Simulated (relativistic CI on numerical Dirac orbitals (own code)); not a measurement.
Energy levels of Og¹⁰³⁺

Calculated at this level of theory: Dirac-Coulomb-Breit CI, orbitals from a KLI potential per configuration, model QED (radiative potential, 1s self-energy scaled to tabulated hydrogen-like ionisation energies up to Z = 110 and extrapolated), unscaled Slater integrals (own radial code, finite nucleus).

Configurations in the expansion (outside the closed core [Ne]): 3s2.3p3, 3s2.3p2.3d, 3s.3p4, 3s2.3p.3d2, 3p5, 3s.3p3.3d, 3p3.3d2, 3s.3p2.3d2, 3p4.3d, 3s2.3p.3d.4s, 3s2.3p2.4s, 3s2.3p.3d.4p, 3s2.3p2.4p, 3s.3p2.3d.4s, 3s2.3p2.4d, 3s2.3p2.4f. Levels of other configurations are missing.

| No. | Configuration | Term | J | E (eV) | % | Lifetime (s) | jj configuration (%) |
| --- | --- | --- | --- | --- | --- | --- | --- |
| 41 | 3s.3p3(2P°)<3P°>.3d | 2D° | 3/2 | 5543.51 | 36 | 3.81e-14 | 3s 3p3/2 3d5/2 (96) |
| 42 | 3s.3p3(2P°)<1P°>.3d | 2F° | 7/2 | 5556.70 | 30 | 7.95e-15 | 3s 3p3/2 3d5/2 (85) |
| 43 | 3s.3p3(2P°)<1P°>.3d | 2D° | 5/2 | 5582.42 | 25 | 2.48e-14 | 3s 3p3/2 3d5/2 (62) |
| 44 | 3s.3p3(2P°)<3P°>.3d | 2P° | 1/2 | 5584.13 | 48 | 1.65e-13 | 3s 3p3/2 3d5/2 (96) |
| 45 | 3s.3p3(2P°)<1P°>.3d | 2P° | 3/2 | 5587.36 | 30 | 1.11e-14 | 3s 3p3/2 3d5/2 (84) |
| 46 | 3p.3d2(3F) | 4G° | 7/2 | 5593.48 | 49 | 1.10e-13 | 3p1/2 3d3/2 3d5/2 (97) |
| 47 | 3p.3d2(3P) | 2D° | 5/2 | 5603.09 | 21 | 3.17e-14 | 3p1/2 3d3/2 3d5/2 (83) |
| 48 | 3p.3d2(3P) | 4D° | 3/2 | 5612.16 | 43 | 8.33e-14 | 3p1/2 3d3/2 3d5/2 (98) |
| 49 | 3p.3d2(1G) | 2H° | 9/2 | 5615.66 | 57 | 2.01e-13 | 3p1/2 3d3/2 3d5/2 (100) |
| 50 | 3p.3d2(3P) | 4P° | 1/2 | 5619.73 | 47 | 1.73e-13 | 3p1/2 3d3/2 3d5/2 (96) |
| 51 | 3p.3d2(3F) | 2D° | 5/2 | 5698.38 | 22 | 1.60e-15 | 3p1/2 3d3/2 3d5/2 (78) |
| 52 | 3p.3d2(1G) | 2F° | 7/2 | 5701.89 | 44 | 1.82e-15 | 3p1/2 3d3/2 3d5/2 (86) |
| 53 | 3p.3d2(3P) | 2P° | 3/2 | 5716.43 | 29 | 1.61e-15 | 3p1/2 3d3/2 3d5/2 (82) |
| 54 | 3s.3p2(1S)<2S>.3d2(3F) | 4F | 7/2 | 5940.05 | 30 | 2.07e-13 | 3s 3p1/2^2 3d3/2 3d5/2 (100) |
| 55 | 3s.3p2(1S)<2S>.3d2(3F) | 4F | 5/2 | 5945.76 | 25 | 2.01e-13 | 3s 3p1/2^2 3d3/2 3d5/2 (100) |
| 56 | 3s.3p2(1S)<2S>.3d2(3P) | 4P | 3/2 | 5960.15 | 30 | 1.96e-13 | 3s 3p1/2^2 3d3/2 3d5/2 (100) |
| 57 | 3s.3p2(1S)<2S>.3d2(1G) | 2G | 9/2 | 5969.68 | 32 | 1.92e-13 | 3s 3p1/2^2 3d3/2 3d5/2 (100) |
| 58 | 3s.3p2(1S)<2S>.3d2(3F) | 2F | 5/2 | 5979.46 | 26 | 1.82e-13 | 3s 3p1/2^2 3d3/2 3d5/2 (100) |
| 59 | 3s.3p2(1S)<2S>.3d2(1G) | 2G | 7/2 | 5988.44 | 35 | 1.81e-13 | 3s 3p1/2^2 3d3/2 3d5/2 (100) |
| 60 | 3s.3p2(1S)<2S>.3d2(3P) | 2P | 3/2 | 5996.91 | 23 | 1.77e-13 | 3s 3p1/2^2 3d3/2 3d5/2 (100) |
| 61 | 3s.3p2(1S)<2S>.3d2(3P) | 2P | 1/2 | 6008.56 | 34 | 1.70e-13 | 3s 3p1/2^2 3d3/2 3d5/2 (100) |
| 62 | 3p.3d2(3F) | 4D° | 7/2 | 6316.26 | 42 | 9.50e-14 | 3p1/2 3d5/2^2 (99) |
| 63 | 3p.3d2(3F) | 2G° | 9/2 | 6324.42 | 39 | 1.06e-13 | 3p1/2 3d5/2^2 (100) |
| 64 | 3p.3d2(1D) | 2P° | 3/2 | 6338.26 | 30 | 8.98e-14 | 3p1/2 3d5/2^2 (100) |
| 65 | 3p.3d2(1D) | 2F° | 5/2 | 6342.82 | 39 | 9.50e-14 | 3p1/2 3d5/2^2 (100) |
| 66 | 3p.3d2(1S) | 2P° | 1/2 | 6388.85 | 70 | 8.28e-14 | 3p1/2 3d5/2^2 (100) |
| 67 | 3p2(3P).4s | 4P | 1/2 | 6395.34 | 45 | 1.55e-15 | 3p1/2^2 4s (100) |
| 68 | 3p2(1S).4p | 2P° | 1/2 | 6539.60 | 48 | 4.11e-15 | 3p1/2^2 4p1/2 (100) |
| 69 | 3s.3p2(1S)<2S>.3d2(3F) | 4F | 9/2 | 6653.03 | 36 | 1.06e-13 | 3s 3p1/2^2 3d5/2^2 (100) |
| 70 | 3s.3p2(1S)<2S>.3d2(3P) | 4P | 5/2 | 6682.77 | 24 | 9.59e-14 | 3s 3p1/2^2 3d5/2^2 (100) |
| 71 | 3s.3p2(1S)<2S>.3d2(3F) | 2F | 7/2 | 6697.56 | 27 | 9.81e-14 | 3s 3p1/2^2 3d5/2^2 (100) |
| 72 | 3s.3p2(1S)<2S>.3d2(1D) | 2D | 3/2 | 6708.37 | 28 | 9.03e-14 | 3s 3p1/2^2 3d5/2^2 (100) |
| 73 | 3s.3p2(3P)<4P>.3d2(1S) | 4P | 1/2 | 6740.89 | 42 | 8.76e-14 | 3s 3p1/2^2 3d5/2^2 (100) |
| 74 | 3s2.3p3 | 2P° | 3/2 | 8154.35 | 50 | 4.11e-13 | 3p3/2^3 (99) |
| 75 | 3p2(1S).4p | 2P° | 3/2 | 8165.69 | 37 | 6.50e-15 | 3p1/2^2 4p3/2 (100) |
| 76 | 3p2(1S).4d | 2D | 3/2 | 8337.76 | 44 | 4.35e-15 | 3p1/2^2 4d3/2 (100) |
| 77 | 3s.3p4(3P) | 4P | 3/2 | 8445.70 | 70 | 7.38e-15 | 3s 3p1/2 3p3/2^3 (86) |
| 78 | 3s.3p4(1D) | 2D | 5/2 | 8483.57 | 61 | 6.72e-15 | 3s 3p1/2 3p3/2^3 (90) |
| 79 | 3s.3p4(3P) | 2P | 1/2 | 8518.45 | 46 | 4.26e-15 | 3s 3p1/2 3p3/2^3 (70) |
| 80 | 3s.3p4(3P) | 2P | 3/2 | 8523.02 | 35 | 3.01e-15 | 3s 3p1/2 3p3/2^3 (77) |
| 81 | 3p2(3P).3d | 2F | 7/2 | 8588.12 | 39 | 4.29e-15 | 3p3/2^2 3d3/2 (99) |
| 82 | 3p2(1D).3d | 2F | 5/2 | 8597.34 | 27 | 2.71e-15 | 3p3/2^2 3d3/2 (90) |
| 83 | 3p2(1D).3d | 2D | 3/2 | 8611.05 | 24 | 1.90e-15 | 3p3/2^2 3d3/2 (76) |
| 84 | 3p2(3P).3d | 4P | 1/2 | 8617.36 | 38 | 1.49e-15 | 3p3/2^2 3d3/2 (70) |
| 85 | 3p2(1S).4d | 2D | 5/2 | 8627.00 | 38 | 1.18e-15 | 3p1/2^2 4d5/2 (100) |

Energies count from the lowest computed level; ° marks odd parity; lifetimes are radiative, by E1, M1, E2, M2 decay to levels of this space only. Percentages are summed over parent terms; the parents shown are those of the largest component, closed shells are left out there, and <> holds an intermediate term. Filled j subshells are mostly left out of the jj labels.

The mean weight of the leading LS term, summed over parents, in these 45 levels is 38 %, and that of the leading jj configuration (from the same eigenvectors) 93 %, so jj coupling describes them better and the LS labels are nominal.

At this charge energies of transitions that change n are usually good to better than 1 %, and those within a shell (Δn = 0) to a few per cent.

LS names give the leading component of a level, which can be under half, so a name can repeat, a term be missing and a line seem to break the LS rules.

Run time: the run behind this needed 0.56 s of wall time on one thread (processor not recorded).
